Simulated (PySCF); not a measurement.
Species: C4H12NSi2 (doublet state).
Cartesian coordinates in Å at the GFN2-xTB level; atoms count from 1:
```xyz
19
C4H12NSi2 angstrom
Si     3.7758   -0.7741   -0.3646
Si     2.1474    0.7629    0.1474
N      0.6384   -0.0758    0.0094
C     -0.6070    0.4526    0.2276
C     -1.8157   -0.3283    0.0904
C     -3.0074   -0.0909    1.0006
C     -3.0927    0.2993   -0.4391
H      3.7972   -1.9464    0.5181
H      5.0948   -0.1494   -0.2587
H      3.6824   -1.3186   -1.7247
H      2.2227    1.3443    1.5040
H      2.1000    1.9468   -0.7360
H      0.6133   -1.0506   -0.2502
H     -0.6436    1.4891    0.5035
H     -1.6401   -1.3599   -0.1984
H     -3.5698   -0.9489    1.3356
H     -2.9251    0.6951    1.7352
H     -3.0661    1.3505   -0.6808
H     -3.7144   -0.2887   -1.0970
```

The hyperfine couplings belong to this conformer and change with its torsions.

Identity: `[SiH3][SiH2]N[CH]C1CC1` [radical].

Computed, not measured: UKS B3LYP, pcH-1 on C H N Si, non-relativistic, mean-field spin-orbit, GIAO in PySCF 2.14.0. Geometry: GFN2-xTB, one conformer, isolated molecule. The geometry wasn't refined by DFT: couplings that depend on bond lengths, twists or pyramidal angles can differ widely from those at the functional's own minimum. The SCF solution wasn't tested for stability.

Largest spin populations (Mulliken): C4 (+0.83), N3 (+0.11), C5 (-0.10) and C7 (+0.06). C4 is the only atom above +0.15. The positive populations add up to 1.15 and the negative ones to -0.15, together 2S = 1. The angles at C4 add up to 360.0°, so it is planar; its axial dipolar tensor and the negative coupling of its proton fit spin in a p orbital normal to that plane.

Question: Find Q in a(H) = Q·ρ(C) for the protons on the planar carbons that carry spin.

Answer: 
| H | C | ρ(C) | a(H) (G) | a/ρ (G) |
| --- | --- | --- | --- | --- |
| H14 | C4 | +0.830 | -19.52 | -23.5 |

One proton gives one ratio, Q = -23.5 G, and no test of linearity. In every row coupling and population have opposite signs.

Couplings in gauss use g_iso = 2.0028.

The PySCF run behind this (19 atoms in its input) needed 2.2 min of wall time on one thread of Arm Neoverse V1, with a peak memory of 1.1 GiB. The host was shared, so the time is rough.
